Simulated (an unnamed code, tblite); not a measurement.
Two members of one family ((Cu2Te)n), computed with the unnamed code in the gas phase; def2 core potentials for Te, no spin–orbit coupling. The two geometries come from different levels. Binding counts from free atoms in the multiplicity of their measured ground term, without zero-point energy. Singlets are spin-restricted. The structures are stationary points that may keep the symmetry of their start.

First: Cu2Te (singlet, charge 0, B3LYP-D4/def2-TZVP geometry).

```xyz
3

Cu   -0.918   -0.100   -1.162
Cu    1.473    0.170   -0.072
Te   -0.555   -0.070    1.233
```

```tsv
level	HOMO (eV)	LUMO (eV)	gap (eV)	binding per atom (eV)
PBE-D4/def2-SVP	-4.16	-3.01	1.14	2.04
PBE-D4/def2-TZVP	-4.63	-3.40	1.23	1.81
r2SCAN-D4/def2-TZVP	-4.73	-3.20	1.53	1.77
PBE0-D4/def2-SVP	-5.08	-2.22	2.85	1.82
PBE0-D4/def2-TZVP	-5.45	-2.56	2.89	1.65
```

The relaxed triplet lies at 1.07 eV (r2SCAN-D4/def2-TZVP) to 1.41 eV (PBE-QIDH/def2-TZVP) from the singlet. The relaxed quintet lies at 3.13 eV (r2SCAN-D4/def2-TZVP) to 4.31 eV (PBE-QIDH/def2-TZVP) from the singlet.

Second: Cu8Te4 (singlet, charge 0, PBE-D4/def2-SVP geometry).

```xyz
12

Cu    0.471   -2.216    0.840
Cu    0.762    2.275    0.280
Cu   -1.089    0.888    1.151
Cu   -1.761   -1.461    0.775
Cu    1.089   -0.888   -1.151
Cu    1.342    0.065    1.221
Cu   -1.343   -0.064   -1.222
Cu    0.529    1.401   -1.896
Te    2.830    0.947   -0.682
Te   -1.634    2.458   -0.813
Te   -0.366   -0.828    2.925
Te   -0.830   -2.577   -1.429
```

Question: Estimate the same table for the second.

Answer: 
```csv
level,HOMO (eV),LUMO (eV),gap (eV),binding per atom (eV)
PBE-D4/def2-SVP,-4.85,-2.79,2.06,3.35
PBE-D4/def2-TZVP,-5.06,-3.21,1.85,2.90
r2SCAN-D4/def2-TZVP,-5.21,-3.15,2.06,2.90
PBE0-D4/def2-SVP,-6.00,-2.09,3.91,3.04
PBE0-D4/def2-TZVP,-6.13,-2.53,3.60,2.70
```

Cost: 48 timed runs behind this (inputs of 3 to 12 atoms) took up to 21 s of wall time each (median 6.3 s), on 1 to 2 threads of AMD EPYC 7R13 or Arm Neoverse V2, plus one NVIDIA H100 GPU for 6 of the runs. For example: PBE-D4/def2-SVP single point in the unnamed code (2 runs, 3 to 12 atoms), 1.6 to 7 s each on 2 threads, plus one NVIDIA H100 GPU for one of the runs; B3LYP-D4/def2-TZVP relaxation in the unnamed code (3 atoms), 21 s on 2 threads. The times give a sense of scale, and aren't a controlled comparison. The hosts and some GPUs were shared, and the unnamed code was a development build.
